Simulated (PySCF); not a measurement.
**Electron correlation in At⁺ (astatine, charge +1)**

[Xe] 4f14 5d10 6s1 6p5, high-spin 3P determinant (an excited configuration). Computed with PySCF 2.14 in x2c-TZVPPall, with the spin-free X2C one-electron Hamiltonian (Gaussian nucleus). Frozen: [Xe] 4f14 5d10; 6 electrons correlated.

```json
{"level": "CCSD", "correlation energy (mhartree)": "-169.51"}
{"level": "(T)", "correlation energy (mhartree)": "-20.13"}
{"level": "CCSD(T)", "correlation energy (mhartree)": "-189.64"}
```

Diagnostics: T1 = 0.021, D1 = 0.0384, largest double amplitude 0.307.

Task: Is a single reference adequate?

Result: Not fully. Spin-orbit coupling, absent here, splits the open shell strongly. A double-excitation amplitude exceeds 0.15, a sign of near-degeneracy.
